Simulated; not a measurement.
Results of a calculation; reference values are marked as such.
All-electron atom: the barium ion Ba4+ in [Kr] 4d10 5s2 5p4.

Level of theory: scalar-relativistic Kohn-Sham, r2SCAN, spin-polarised, spherical densities, finite nucleus; open shells are filled with parallel spins first (spin-orbit coupling, left out, can overturn this in heavy ions); meta-GGA in the generalised Kohn-Sham scheme; Fermi nuclear charge, rms radius 4.8378 fm (a radial shooting solver on a logarithmic mesh with Libxc functionals).

Energy parts (eV):
part                      energy
total                 -221300.13
kinetic                233620.93
electron-nucleus      -533386.35
Hartree                 83822.36
exchange-correlation    -5357.06

Orbitals (lengths in bohr, moments of r in powers of bohr; <r^-3> diverges for s and p1/2):
| orbital | occ. | eigenvalue (eV) | <r^2> | <1/r> | <r^-3> | <r^4> |
|---|---|---|---|---|---|---|
| 1s up | 1 | -37361.15 | 0.0008888 | 60.69 | - | 2.078e-06 |
| 1s down | 1 | -37360.95 | 0.0008888 | 60.69 | - | 2.078e-06 |
| 2s up | 1 | -5957.741 | 0.01420 | 13.97 | - | 0.0003469 |
| 2s down | 1 | -5957.706 | 0.01420 | 13.97 | - | 0.0003469 |
| 2p up | 3 | -5343.466 | 0.01130 | 13.27 | 7027 | 0.0002529 |
| 2p down | 3 | -5343.335 | 0.01130 | 13.27 | 7027 | 0.0002529 |
| 3s up | 1 | -1296.386 | 0.09702 | 5.060 | - | 0.01429 |
| 3s down | 1 | -1296.289 | 0.09701 | 5.060 | - | 0.01428 |
| 3p up | 3 | -1098.261 | 0.09720 | 4.793 | 1388 | 0.01499 |
| 3p down | 3 | -1098.126 | 0.09719 | 4.793 | 1388 | 0.01498 |
| 3d up | 5 | -810.8285 | 0.08385 | 4.535 | 189.9 | 0.01273 |
| 3d down | 5 | -810.6836 | 0.08384 | 4.535 | 189.9 | 0.01273 |
| 4s up | 1 | -289.0250 | 0.5119 | 2.080 | - | 0.3817 |
| 4s down | 1 | -288.7204 | 0.5123 | 2.078 | - | 0.3816 |
| 4p up | 3 | -224.6767 | 0.5809 | 1.918 | 287.4 | 0.5065 |
| 4p down | 3 | -224.3965 | 0.5804 | 1.917 | 286.9 | 0.5040 |
| 4d up | 5 | -130.9113 | 0.7402 | 1.656 | 31.92 | 0.9003 |
| 4d down | 5 | -130.5311 | 0.7345 | 1.659 | 32.01 | 0.8801 |
| 5s up | 1 | -72.1390 | 2.800 | 0.8300 | - | 11.17 |
| 5s down | 1 | -69.5345 | 2.799 | 0.8341 | - | 11.24 |
| 5p up | 3 | -55.4159 | 3.517 | 0.7331 | 46.18 | 17.79 |
| 5p down | 1 | -52.8205 | 3.553 | 0.7313 | 46.12 | 18.33 |

The highest occupied level is 5p down at -52.821 eV. For comparison, the ionisation energy in NIST's Atomic Spectra Database is 58 eV (theoretical). In exact Kohn-Sham theory the highest level is minus the ionisation energy, but local and semilocal functionals leave it too shallow, through self-interaction and a potential that decays too fast; potentials with the right tail come closer.

Cost: the run behind this took 0.16 s of wall time on one thread (processor not recorded).
